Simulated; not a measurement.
Question: Rf2.875+, 101.125 electrons, occupied as [Hg] 5f14 6p(up 3, down 2.125) 7s2 (fractional occupations, a model configuration). Method: scalar-relativistic Kohn-Sham, r2SCAN, spin-polarised, spherical densities, finite nucleus; meta-GGA in the generalised Kohn-Sham scheme; Fermi nuclear charge, rms radius 5.95 fm (estimated from 0.836 A^(1/3) + 0.57 fm); computed with a radial shooting solver on a logarithmic mesh with Libxc functionals. Some entries of the table are withheld. Estimate them.

orbital   occ.  eigenvalue (Ry)  <r^2> (bohr^2)
1s up        1        -11601.11       0.0001811
1s down      1        -11601.10       0.0001811
2s up        1        -2284.667        0.002659
2s down      1        -2284.665        0.002659
2p up        3        -1800.460        0.002577
2p down      3        -1800.457        0.002577
3s up        1        -601.7397         0.01711
3s down      1        -601.7384         0.01711
3p up        3        -470.5607         0.01948
3p down      3        -470.5592         0.01948
3d up        5        -377.7026         0.01646
3d down      5        -377.7006         0.01647
4s up        1        -166.3808         0.07708
4s down      1        -166.3765         0.07708
4p up        3        -123.6766         0.09362
4p down      3        -123.6724         0.09362
4d up        5        -88.10926          0.1011
4d down      5        -88.10461          0.1011
4f up        7        -53.13919         0.09411
4f down      7        -53.13480         0.09410
5s up        1        -41.26833          0.3106
5s down      1        -41.25587          0.3106
5p up        3        -27.50631          0.4052
5p down      3        -27.49806          0.4051
5d up        5        -15.06277          0.5385
5d down      5        -15.05330          0.5376
6s up        1         -8.13978           1.441
6s down      1         -8.06547           1.434
6p up        3         -4.79553           2.246
6p down  2.125         -4.70885           2.258
5f up        7         -3.66394           1.020
5f down      7         -3.63657           1.012
7s up        1         -2.10854             (1)
7s down      1         -2.10400             (2)

Answer: 
(1) 7s up <r^2> (bohr^2): 7.854
(2) 7s down <r^2> (bohr^2): 7.903

Cost: the calculation behind this took 0.37 s on one thread (processor not recorded).
